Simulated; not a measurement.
Results of a calculation; reference values are marked as such.
All-electron atom: Se I in [Ar] 3d10 4s2 4p4. Code: a radial shooting solver on a logarithmic mesh with Libxc functionals. Model: Dirac Kohn-Sham, BLYP, spin-unpolarised, spherical densities, point nucleus; open shells are shared between the two j in proportion to 2j + 1.

Normalised radial functions P(r) = r R(r) (large component), r in bohr:

```
   r/bohr * 4p3/2 (the largest magnitude, 0.705, reaches the edge; | marks zero)
 0.003838                             *
 0.005819                             *
  0.00875                             *
  0.01316                             |*
  0.01979                             |*
  0.02976                             | *
  0.04511                             |   *
  0.06784                             |     *
    0.102                             |      *
   0.1534                             |    *
   0.2307                           * |
   0.3497                   *         |
   0.5259                   *         |
   0.7908                             |  *
    1.189                             |                  *
    1.788                             |                          *
    2.689                             |                    *
    4.077                             |         *
    6.131                             |  *
```

4p3/2: eigenvalue -6.245 eV, 2 radial nodes at r = 0.210, 0.743 bohr, <r> = 2.33 bohr, 90 % of the charge inside 3.65 bohr.

Run time: the calculation behind this took 0.14 s of wall time on one thread (processor not recorded).
